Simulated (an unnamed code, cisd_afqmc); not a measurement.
System: SiNH, charge 0, singlet. SiNH (SMILES [Si]=N).
wB97X-D3(BJ)/def2-SVP geometry:
```xyz
3

N     -0.6256    -0.1017     0.6964
Si     0.4055     0.0658    -0.4509
H     -1.2973    -0.2087     1.4380
```
Charge 0, spin multiplicity 1.

Total energies in cc-pV(T+d)Z, 10 correlated electrons, 6 frozen orbitals. Open shells are spin-unrestricted; no spin-orbit coupling. Correlated methods leave the cores frozen. No relativity. AFQMC/CISD: phaseless, guided by CISD from CCSD amplitudes; bars are statistical, one sigma. Outlying blocks are dropped, and bars are widened where a walk drifts. Over all cases where full CI ran beside it in this data, AFQMC minus full CI had a median of +0.1 mEh and passed +0.4 mEh in a tenth of the cases. The T1 diagnostic of HNSi (N=[Si], singlet) reaches 0.025 in the sets run.

```
method         program         energy (Eh)  minus AFQMC/CISD (mEh)
----------  ----------  ------------------  ----------------------
HF             unnamed          -343.97397             337.5 ± 0.4
MP2            unnamed          -344.28306              28.4 ± 0.4
CCSD           unnamed          -344.29291              18.5 ± 0.4
CCSD(T)        unnamed          -344.31046               1.0 ± 0.4
AFQMC/CISD  cisd_afqmc  -344.3114 ± 0.0004                     0.0
```

The unnamed code is an electronic-structure program.
